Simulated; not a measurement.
Calculated with an electronic-structure code (gas phase, PBE0-D4/def2-TZVP geometries, no zero-point term in ΔE). CCSD(T)/CBS adds triple-zeta CCSD(T) − MP2 to the extrapolated MP2 energy (def2 sets, frozen cores). This one scheme is used for every species. Functionals use def2-TZVPP. B3LYP here is the variant with VWN-RPA as its local correlation; programs differ in this. One conformer a species, not always the lowest.

Reaction (silylene formation by 1,1-elimination): `F[SiH](F)/C=C\[SiH3]` → `C=C[SiH](F)F` + `[SiH2]`

| level | ΔE (eV) | difference from CCSD(T)/CBS |
| --- | --- | --- |
| PBE-D4 | 2.40 | 0.07 |
| r2SCAN-D4 | 2.55 | 0.22 |
| PBE0-D4 | 2.47 | 0.14 |
| ωB97X-V | 2.44 | 0.11 |
| B2PLYP | 2.27 | -0.06 |
| PBE | 2.30 | -0.03 |
| r2SCAN | 2.52 | 0.19 |
| PBE0 | 2.37 | 0.04 |
| B3LYP | 2.14 | -0.19 |
| HF/def2-TZVPP | 2.07 | -0.26 |
| SCS-MP2/def2-TZVPP | 2.34 | 0.01 |
| CCSD(T)/def2-TZVPP | 2.26 | -0.07 |
| HF/def2-QZVPP | 2.07 | -0.26 |
| MP2/def2-QZVPP | 2.51 | 0.18 |
| SCS-MP2/def2-QZVPP | 2.39 | 0.06 |
| CCSD/CBS(def2) | 2.27 | -0.06 |
| CCSD(T)/CBS | 2.33 | 0 |

Largest T1 diagnostic among the species: 0.014.

From PBE to PBE0 (25 % exact exchange), in def2-TZVPP and without D4, ΔE moves by +0.08 eV. In def2-TZVPP, CCSD(T) changes the Hartree–Fock value by +0.19 eV (the triples alone add +0.06 eV) and MP2 changes it by +0.40 eV. The D4 term adds +0.17 eV with B3LYP and +0.09 eV with PBE0; it sums over pairs of atoms, weighted by their polarisabilities, and B3LYP, whose exchange is more repulsive, gets the larger term.

CCSD(T)/CBS has its own doubt, a few kJ/mol and more with outer-core shells, so smaller differences from it don't rank the levels.

Wall-clock times of runs on species here (3 to 12 atoms): PBE0-D4/def2-TZVPP single point (3 runs), 0.25 to 4.4 s each on 2 threads, plus one NVIDIA H100 GPU for one of the runs; PBE0-D4/def2-TZVP vibrational analysis (2 runs), 0.9 s to 3.5 min each on 2 threads. The processor was AMD EPYC 7R13 (where recorded). Some hosts and some GPUs were shared with other jobs. The program was a development build.
